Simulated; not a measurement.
Db, 105 electrons, occupied as [Rn] 5f14 6d3 7s2. All-electron calculation, Dirac Kohn-Sham, LDA (Slater exchange, Perdew-Wang correlation), spin-unpolarised, spherical densities, finite nucleus; open shells are shared between the two j in proportion to 2j + 1; Fermi nuclear charge, rms radius 5.96 fm (estimated from 0.836 A^(1/3) + 0.57 fm). Program: a radial shooting solver on a logarithmic mesh with Libxc functionals.

Normalised radial functions P(r) = r R(r) (large component), r in bohr:

```
   r/bohr * 6p1/2, o 5f7/2, + 6d5/2 (the largest magnitude, 1.14, reaches the edge; | marks zero, & curves that meet)
 0.001236                             &*
 0.001688                             &*
 0.002325                             &*
 0.003176                             & *
 0.004373                             & *
 0.005975                             &  *
 0.008228                             &   *
  0.01133                             &   *
  0.01548                             &    *
  0.02132                             o+   *
  0.02912                             o+  *
  0.04011                             *o+
  0.05479                         *   | o+
  0.07546                      *      |  +o
   0.1031                         *   | +     o
    0.142                            +|   *        o
   0.1955                         +   |         *    o
   0.2671                         +   |  *      o
   0.3678                  *      o   |+
   0.5025          o       *          |     +
    0.692  o                          |    + *
   0.9453     o                   +   |                       *
    1.302             o   +           |                      *
    1.779              +      o       |            *
    2.449               +          o  |   *
    3.373                   +        o|*
    4.608                       +     &
    6.346                          +  &
    8.669                            +&
```

6p1/2: eigenvalue -55.003 eV, 4 radial nodes at r = 0.0410, 0.124, 0.284, 0.621 bohr, <r> = 1.22 bohr, 90 % of the charge inside 1.75 bohr. 5f7/2: eigenvalue -21.639 eV, 1 radial node at r = 0.341 bohr, <r> = 0.916 bohr, 90 % of the charge inside 1.43 bohr. 6d5/2: eigenvalue -2.739 eV, 3 radial nodes at r = 0.132, 0.341, 0.836 bohr, <r> = 2.66 bohr, 90 % of the charge inside 4.30 bohr.

Time and hardware: the run behind this took 0.19 s (wall time) on one thread (processor not recorded).
